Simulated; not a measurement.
Harmonic frequencies (cm⁻¹) at PBE0-D4/def2-TZVP from the program: 46, 79, 137, 195, 264, 348, 551, 610, 721, 781, 792, 816, 1060, 1080, 1187, 1222, 1276, 1315, 1408, 1482, 1511, 1935, 1969, 3014, 3064, 3097, 3162.

Each molecule was computed in one conformer, which needn't be the lowest.

(1) Which molecule is it?
A. `C1=C[SiH2]C=N1`
B. `C[CH2][Al]([OH])[Cl]`
C. `[AlH2][O]CCCl`
D. `C[SiH]1[CH2][AlH]1`

Answers

(1) C.

Wall-clock times of runs on species here: PBE0-D4/def2-TZVP vibrational analysis (4 runs), 2.3 to 4.4 min each. They ran on 2 to 4 threads of various AMD EPYC and Arm Neoverse processors. Shared hosts; development build.
